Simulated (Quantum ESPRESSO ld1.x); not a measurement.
The numbers below are computed, except where a source is named.
Species: Cm I. Configuration: [Rn] 5f8 7s1.5 7p0.5 (fractional occupations, a model configuration). Code: ld1.x of Quantum ESPRESSO 7.5. Model: scalar-relativistic Kohn-Sham, LDA (Slater exchange, Perdew-Wang correlation), spin-polarised, spherical densities, point nucleus; open shells are filled with parallel spins first.

Normalised radial functions P(r) = r R(r), r in bohr:

r         7p down
0.001444   0.0010
0.002021   0.0016
0.002828   0.0028
0.003957   0.0046
0.005537   0.0075
0.00781    0.0122
0.01093    0.0186
0.01529    0.0264
0.0214     0.0337
0.02995    0.0354
0.04191    0.0241
0.05911   -0.0053
0.08272   -0.0397
0.1157    -0.0455
0.162      0.0034
0.2266     0.0637
0.3197     0.0375
0.4474    -0.0666
0.626     -0.0887
0.876      0.0415
1.226      0.1642
1.729      0.1147
2.42      -0.0842
3.386     -0.3025
4.738     -0.4232
6.63      -0.3917
9.353     -0.2444
13.09     -0.0987
18.31     -0.0232

7p down (empty): eigenvalue -1.123 eV, 5 radial nodes at r = 0.0562, 0.159, 0.363, 0.804, 2.13 bohr, <r> = 6.45 bohr, 90 % of the charge inside 9.79 bohr.

Run time: the calculation behind this took 2.7 s of wall time on one thread (processor not recorded).
